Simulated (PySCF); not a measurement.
C3H8N2Si.
Cartesian coordinates in Å at the GFN2-xTB level; atoms count from 1:
```
atom  x, y, z in Å
C1     3.0227    0.1140    0.3042
C2     1.6918    0.1071    0.3030
C3     0.9105   -0.1615   -0.8841
N4    -0.3583   -0.2004   -1.0361
N5    -1.2230    0.0180   -0.0424
Si6   -2.9302   -0.0610   -0.3585
H7     3.5857   -0.0829   -0.5931
H8     3.5924    0.3157    1.1951
H9     1.1623    0.3100    1.2265
H10    1.4636   -0.3619   -1.7931
H11   -0.8450    0.2246    0.8794
H12   -3.5079    0.2329    0.9541
H13   -3.2791   -1.4017   -0.8259
H14   -3.2862    0.9465   -1.3562
```

Method used: TDDFT wB97X-D/def2-SVPD, vertical, gas phase, core orbitals frozen in the response (PySCF 2.14.0, density-fitted response routines).

Ground-to-excited transition dipoles (e·a0, same axes as the geometry; the sign carries no meaning), for the states with f of 0.002 or more among the lowest 8:

```csv
state,E (hartree),μx,μy,μz
S1,0.1796,-2.203,-0.051,-0.185
S2,0.1893,0.003,-0.129,0.029
S3,0.2148,-0.001,0.168,-0.038
S4,0.2509,-0.003,0.250,-0.056
S6,0.2628,1.056,-0.014,0.157
S7,0.2629,-0.175,-0.322,0.046
S8,0.2678,0.271,0.042,0.193
```

(1) Work out the oscillator strengths.

(2) What angle do the transition dipoles of S1 and S6 make?

(3) What peak molar absorption coefficient would the strongest computed level give as a lone Gaussian band 0.4 eV wide at half height?

Results:

(1) f = (2/3) ΔE |μ|² with ΔE in hartree (27.2114 eV).

| state | \|μ\|² (au) | \|μ\| (D) | f |
| --- | --- | --- | --- |
| S1 | 4.891 | 5.62 | 0.586 |
| S2 | 0.018 | 0.34 | 0.002 |
| S3 | 0.029 | 0.44 | 0.004 |
| S4 | 0.066 | 0.65 | 0.011 |
| S6 | 1.140 | 2.71 | 0.200 |
| S7 | 0.136 | 0.94 | 0.024 |
| S8 | 0.113 | 0.85 | 0.020 |

(2) |cos θ| = |μa·μb| / (|μa| |μb|) = 1.00, so θ ≈ 4° (taken between 0 and 90°, since the signs are arbitrary).

(3) ε(max) = 2.175×10⁸ f / FWHM, with the width in cm⁻¹. S1: 2.175×10⁸ × 0.5855 / 3226 ≈ 39000 L mol⁻¹ cm⁻¹.

The run took about 80 s of CPU time (with the writing of density and orbital grids) (one thread, shared machine).

One conformer stands for the species.
